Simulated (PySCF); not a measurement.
Method: PySCF 2.14.0 with PBE0-D4/def2-TZVP.

```python
import json, numpy as np
from pyscf import gto, dft
from fastk import lowrank_exchange
atoms = """
C      0.658780     0.070029     0.133069
N     -0.675237    -0.073898    -0.213969
H      1.100051     1.045800    -0.017852
H      1.286561    -0.804870     0.032715
H     -1.268535     0.709553     0.010384
H     -1.101621    -0.946614     0.055653
"""
def scf(charge, spin, dm0=None):
    mol = gto.M(atom=atoms, basis='def2-tzvp', ecp={}, charge=charge, spin=spin, verbose=4, max_memory=3780)
    mf = dft.KS(mol, xc='pbe0').density_fit(auxbasis="def2-universal-jkfit")
    mf.disp = 'd4'
    mf.grids.level = 3
    mf.conv_tol = 1e-8
    mf.max_cycle = 60
    mf.kernel(dm0)
    if not mf.converged:
        mf = mf.newton().run(mf.mo_coeff, mf.mo_occ).undo_soscf()
    return mf
mf = scf(0, 1)
lowrank_exchange(mf)  # same exchange matrices as the stock routine, built faster for response steps
mo, _, stable, _ = mf.stability(return_status=True)
if not stable:
    mf.kernel(mf.make_rdm1(mo, mf.mo_occ))
e, occ = np.ravel(mf.mo_energy), np.ravel(mf.mo_occ)
ev = 27.211386245988
occupied, empty = np.sort(e[occ > 0]) * ev, np.sort(e[occ == 0]) * ev
print("highest occupied levels (eV):", np.round(occupied[-6:], 3))
print("lowest empty levels (eV):", np.round(empty[:6], 3))
res = dict(converged=bool(mf.converged), energy=mf.e_tot, dispersion=float(mf.get_dispersion()) if mf.do_disp() else 0.0, nlc=bool(mf.do_nlc()), nao=mf.mol.nao, cycles=mf.cycles,
           occupied=occupied[-8:].tolist(), empty=empty[:8].tolist(), dipole=mf.dip_moment().tolist(), s2=float(mf.spin_square()[0]),
           mulliken=mf.mulliken_pop(verbose=3)[1].tolist(), meta_lowdin=mf.mulliken_meta(verbose=3)[1].tolist())
res["spin_pop"] = mf.mulliken_spin_pop(verbose=3)[1].tolist()
json.dump(res, open("result.json", "w"))
```

Output (fastk is a local helper that only speeds up exchange builds; the second block of atomic charges is the meta-Löwdin one):

```
nuclear repulsion = 37.2944698011506
number of shells = 38
number of NR pGTOs = 124
number of NR cGTOs = 86
basis = def2-tzvp
ecp = {}

******** <class 'pyscf.df.df_jk.DFUKS'> ********
method = DFUKS
initial guess = minao
damping factor = 0
level_shift factor = 0
DIIS = <class 'pyscf.scf.diis.CDIIS'>
diis_start_cycle = 1
diis_space = 8
diis_damp = 0
SCF conv_tol = 1e-08
SCF conv_tol_grad = None
SCF max_cycles = 60
direct_scf = False
number electrons alpha = 9  beta = 8
XC library pyscf.dft.libxc version 7.1.2
    S. Lehtola, C. Steigemann, M. J. T. Oliveira, and M. A. L. Marques,  SoftwareX 7, 1–5 (2018)
XC functionals = pbe0
    C. Adamo and V. Barone,  J. Chem. Phys. 110, 6158 (1999)
    M. Ernzerhof and G. E. Scuseria,  J. Chem. Phys. 110, 5029 (1999)
radial grids:
    Treutler-Ahlrichs [JCP 102, 346 (1995); DOI:10.1063/1.469408] (M4) radial grids

becke partition: Becke, JCP 88, 2547 (1988); DOI:10.1063/1.454033
grids dens level: 3
symmetrized grids: False
small_rho_cutoff = 0
tot grids = 67256
******** <class 'pyscf.df.df.DF'> ********
auxbasis = def2-universal-jkfit
Calc dispersion correction with DFTD4.
Parameters: xc=pbe0, atm=True
init E= -95.1601807638866
  alpha nocc = 9  HOMO = -0.137034287349106  LUMO = 0.0196613637174927
  beta  nocc = 8  HOMO = -0.373035534027455  LUMO = -0.137034287349117

WARN: HOMO -0.137034287349106 >= LUMO -0.137034287349117

cycle= 1 E= -95.1058270429805  delta_E= 0.0544  |g|= 0.188  |ddm|= 1.16
  alpha nocc = 9  HOMO = -0.108804658007529  LUMO = 0.0506350017444677
  beta  nocc = 8  HOMO = -0.265927247164477  LUMO = 0.0336268922665784
  HOMO = -0.108804658008  LUMO = 0.0336268922666  gap/eV = 3.87576
cycle= 2 E= -95.1077290840391  delta_E= -0.0019  |g|= 0.195  |ddm|= 0.318
  alpha nocc = 9  HOMO = -0.158918024134781  LUMO = 0.0428263449698356
  beta  nocc = 8  HOMO = -0.318064915766374  LUMO = -0.00788361480451627
  HOMO = -0.158918024135  LUMO = -0.00788361480452  gap/eV = 4.10986
cycle= 3 E= -95.1255839123677  delta_E= -0.0179  |g|= 0.0231  |ddm|= 0.164
  alpha nocc = 9  HOMO = -0.160972780948786  LUMO = 0.0467003886047266
  beta  nocc = 8  HOMO = -0.311167577555384  LUMO = -0.00519544639859504
  HOMO = -0.160972780949  LUMO = -0.0051954463986  gap/eV = 4.23892
cycle= 4 E= -95.1257941399704  delta_E= -0.00021  |g|= 0.0146  |ddm|= 0.025
  alpha nocc = 9  HOMO = -0.160364684719429  LUMO = 0.0461884822096046
  beta  nocc = 8  HOMO = -0.31237784713387  LUMO = -0.00274370452813599
  HOMO = -0.160364684719  LUMO = -0.00274370452814  gap/eV = 4.28909
cycle= 5 E= -95.1259033576584  delta_E= -0.000109  |g|= 0.00555  |ddm|= 0.0106
  alpha nocc = 9  HOMO = -0.160994362042462  LUMO = 0.0462187269219747
  beta  nocc = 8  HOMO = -0.312064887166049  LUMO = -0.00233041026261205
  HOMO = -0.160994362042  LUMO = -0.00233041026261  gap/eV = 4.31747
cycle= 6 E= -95.1259215543303  delta_E= -1.82e-05  |g|= 0.00111  |ddm|= 0.0062
  alpha nocc = 9  HOMO = -0.160999726885056  LUMO = 0.0463482384183074
  beta  nocc = 8  HOMO = -0.311886935304454  LUMO = -0.00202172432659253
  HOMO = -0.160999726885  LUMO = -0.00202172432659  gap/eV = 4.32601
cycle= 7 E= -95.1259233832905  delta_E= -1.83e-06  |g|= 0.000365  |ddm|= 0.00218
  alpha nocc = 9  HOMO = -0.161030668569214  LUMO = 0.046376347717441
  beta  nocc = 8  HOMO = -0.311882436886354  LUMO = -0.00201535864670532
  HOMO = -0.161030668569  LUMO = -0.00201535864671  gap/eV = 4.32703
cycle= 8 E= -95.12592352881  delta_E= -1.46e-07  |g|= 8.69e-05  |ddm|= 0.000798
  alpha nocc = 9  HOMO = -0.161026925434992  LUMO = 0.0463776742396611
  beta  nocc = 8  HOMO = -0.311904459912594  LUMO = -0.00201891557480138
  HOMO = -0.161026925435  LUMO = -0.0020189155748  gap/eV = 4.32683
cycle= 9 E= -95.1259235361896  delta_E= -7.38e-09  |g|= 1.83e-05  |ddm|= 0.000163
  alpha nocc = 9  HOMO = -0.161027357313504  LUMO = 0.0463769758652681
  beta  nocc = 8  HOMO = -0.311906252431736  LUMO = -0.00202091576505481
  HOMO = -0.161027357314  LUMO = -0.00202091576505  gap/eV = 4.32679
Extra cycle  E= -95.1259235365648  delta_E= -3.75e-10  |g|= 7.94e-06  |ddm|= 2.54e-05
converged SCF energy = -95.1259235365648  <S^2> = 0.75442294  2S+1 = 2.0044181
uhf_internal: lowest eigs of H = [0.28071555 0.37569018 0.3844136 ]
<class 'pyscf.df.df_jk.DFUKS'> wavefunction is stable in the internal stability analysis
highest occupied levels (eV): [-12.39  -10.715 -10.502  -9.888  -8.487  -4.382]
lowest empty levels (eV): [-0.055  1.173  1.262  2.511  2.566  2.69 ]
Calc dispersion correction with DFTD4.
Parameters: xc=pbe0, atm=True
Dipole moment(X, Y, Z, Debye): -1.14736, -0.10656,  0.33181
 ** Mulliken atomic charges   ( Nelec_alpha | Nelec_beta ) **
charge of  0C =     -0.28857  (     3.59301      2.69555 )
charge of  1N =     -0.43944  (     3.80661      3.63283 )
charge of  2H =      0.12615  (     0.41987      0.45398 )
charge of  3H =      0.12616  (     0.41987      0.45397 )
charge of  4H =      0.23784  (     0.38032      0.38183 )
charge of  5H =      0.23785  (     0.38032      0.38183 )
 ** Mulliken pop alpha/beta on meta-lowdin orthogonal AOs **
 ** Mulliken atomic charges   ( Nelec_alpha | Nelec_beta ) **
charge of  0C =     -0.29706  (     3.56461      2.73245 )
charge of  1N =     -0.41702  (     3.81334      3.60368 )
charge of  2H =      0.11829  (     0.43085      0.45085 )
charge of  3H =      0.11829  (     0.43086      0.45085 )
charge of  4H =      0.23875  (     0.38017      0.38108 )
charge of  5H =      0.23875  (     0.38017      0.38108 )
 ** Mulliken Spin Density (per atom)  **
spin density of  0 C =      0.89746
spin density of  1 N =      0.17379
spin density of  2 H =     -0.03411
spin density of  3 H =     -0.03411
spin density of  4 H =     -0.00151
spin density of  5 H =     -0.00152
```

Cost: about 40 core-seconds (a rough figure).
